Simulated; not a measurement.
Isoelectronic series with 57 electrons, each ion in its NIST ground configuration. All-electron calculation, scalar-relativistic Kohn-Sham, PBE, spin-polarised, spherical densities, finite nucleus; open shells are filled with parallel spins first (spin-orbit coupling, left out, can overturn this in heavy ions); Fermi nuclear charge, rms radius of each element as measured or else 0.836 A^(1/3) + 0.57 fm. Program: a radial shooting solver on a logarithmic mesh with Libxc functionals. Total energies (hartree) and mean radii <r> (bohr) (* marks an orbital that is empty in some or all of the ions):

ion	configuration	E (hartree)	5d up*	5p down*	5p up*	5s down*
La	[Xe] 5d1 6s2	-8492.9162	2.973	1.801	1.807	1.555
Sm5+	[Xe] 4f3	-10421.2580	1.839	1.472	1.461	1.314
Ho10+	[Kr] 4d10 4f9 5s2	-12586.0159	1.457	1.255	1.244	1.141
Hf15+	[Kr] 4d10 4f11	-14997.7931	1.179	1.053	1.049	0.9719
Ir20+	[Kr] 4d10 4f11	-17667.0437	0.9825	0.8996	0.8975	0.8374
Pb25+	[Kr] 4d10 4f11	-20602.7202	0.8458	0.7868	0.7853	0.7349
Fr30+	[Kr] 4d10 4f11	-23819.1162	0.7441	0.6997	0.6986	0.6539
U35+	[Kr] 4d10 4f11	-27334.0525	0.6652	0.6300	0.6291	0.5877
Bk40+	[Kr] 4d10 4f11	-31170.4537	0.6017	0.5728	0.5721	0.5322
No45+	[Kr] 4d10 4f11	-35353.7535	0.5495	0.5248	0.5242	0.4849

Time and hardware: 10 timed runs behind this took 0.29 to 0.34 s of wall time each (median 0.3 s), on one thread (processor not recorded).
